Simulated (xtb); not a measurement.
C₃H₂F₄, SMILES C=C(F)C(F)(F)F. All values are semi-empirical tight-binding results from xtb (GFN2-xTB unless named), good for trends rather than for accurate numbers. Geometry optimised at GFN2-xTB.

```yaml
point_group_as_xtb_finds_it: Cs
orbital_gap: 5.22 eV
dipole_moment: 3.18 D
zero_point_energy: 29.3 kcal/mol
G − E(el) at 298.15 K (modified RRHO): 9.8 kcal/mol
static polarisability (D4 model): 43.7 bohr³
solvation energy, GFN2-xTB/ALPB(water): -2.0 kcal/mol
solvation energy, GFN2-xTB/ALPB(ch2cl2): -2.8 kcal/mol
```

Task: Give the IR lines (harmonic; lines under 4 % of the strongest left out, lines within 3 cm⁻¹ merged). (An estimate is asked for; the answer gives what the named calculation found.)

Result: ν (cm⁻¹): 561 (w), 906 (w), 934 (w), 1067 (vs), 1083 (s), 1092 (s), 1251 (m), 1723 (m) (against the strongest line: vs over 80 %, s over 45 %, m over 15 %, w over 4 %, vw less)
